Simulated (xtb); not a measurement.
xtb input (GFN2-xTB):

```bash
xtb mol.xyz --gfn 2 --sp --chrg -1 --uhf 0
```
mol.xyz:
```
2

C     -0.00000000    -0.00000000    -0.62581265
N      0.00000000     0.00000000     0.53641084
```

End of the output:

```
         :::::::::::::::::::::::::::::::::::::::::::::::::::::
         ::                     SUMMARY                     ::
         :::::::::::::::::::::::::::::::::::::::::::::::::::::
         :: total energy              -5.110757443374 Eh    ::
         :: gradient norm              0.118012447344 Eh/a0 ::
         :: HOMO-LUMO gap              4.687748910241 eV    ::
         ::.................................................::
         :: SCC energy                -5.201150966249 Eh    ::
         :: -> isotropic ES            0.197109164317 Eh    ::
         :: -> anisotropic ES          0.004728660613 Eh    ::
         :: -> anisotropic XC          0.010511544497 Eh    ::
         :: -> dispersion             -0.000475204726 Eh    ::
         :: repulsion energy           0.090393522876 Eh    ::
         :: add. restraining           0.000000000000 Eh    ::
         :: total charge              -1.000000000000 e     ::
         :::::::::::::::::::::::::::::::::::::::::::::::::::::

           -------------------------------------------------
          |                Property Printout                |
           -------------------------------------------------

    * Orbital Energies and Occupations

         #    Occupation            Energy/Eh            Energy/eV
      -------------------------------------------------------------
         1        2.0000           -0.2775476              -7.5525
         2        2.0000           -0.1344276              -3.6580
         3        2.0000           -0.0865131              -2.3541
         4        2.0000           -0.0865131              -2.3541
         5        2.0000            0.0044314               0.1206 (HOMO)
         6                          0.1767030               4.8083 (LUMO)
         7                          0.1767030               4.8083
         8                          1.1969711              32.5712
      -------------------------------------------------------------
                  HL-Gap            0.1722716 Eh            4.6877 eV
             Fermi-level            0.0905672 Eh            2.4645 eV

     #   Z          covCN         q      C6AA      α(0)
     1   6 C        0.910    -0.384    49.583    11.784
     2   7 N        0.910    -0.616    37.120     8.812

 Mol. C6AA /au·bohr⁶  :        171.767307
 Mol. C8AA /au·bohr⁸  :       4401.596229
 Mol. α(0) /au        :         20.595858

Wiberg/Mayer (AO) data.
largest (>0.10) Wiberg bond orders for each atom

 ---------------------------------------------------------------------------
     #   Z sym  total        # sym  WBO       # sym  WBO       # sym  WBO
 ---------------------------------------------------------------------------
     1   6 C    2.850 --     2 N    2.850
     2   7 N    2.850 --     1 C    2.850
 ---------------------------------------------------------------------------

Topologies differ in total number of bonds
Note: The following floating-point exceptions are signalling: IEEE_DENORMAL
normal termination of xtb
Writing topology from bond orders to xtbtopo.mol

molecular dipole:
                 x           y           z       tot (Debye)
 q only:        0.000       0.000      -0.170
   full:        0.000       0.000      -0.078       0.198
molecular quadrupole (traceless):
                xx          xy          yy          xz          yz          zz
 q only:        0.585       0.000       0.585       0.000       0.000      -1.170
  q+dip:        0.854       0.000       0.854       0.000       0.000      -1.709
   full:        1.600       0.000       1.600       0.000       0.000      -3.200

           -------------------------------------------------
          | TOTAL ENERGY               -5.110757443374 Eh   |
          | GRADIENT NORM               0.118012447344 Eh/α |
          | HOMO-LUMO GAP               4.687748910241 eV   |
           -------------------------------------------------

------------------------------------------------------------------------
------------------------------------------------------------------------
 total:
 SCF:
```

This state (charge -1, singlet) is run at the relaxed geometry of the species with charge 0 and multiplicity 2.
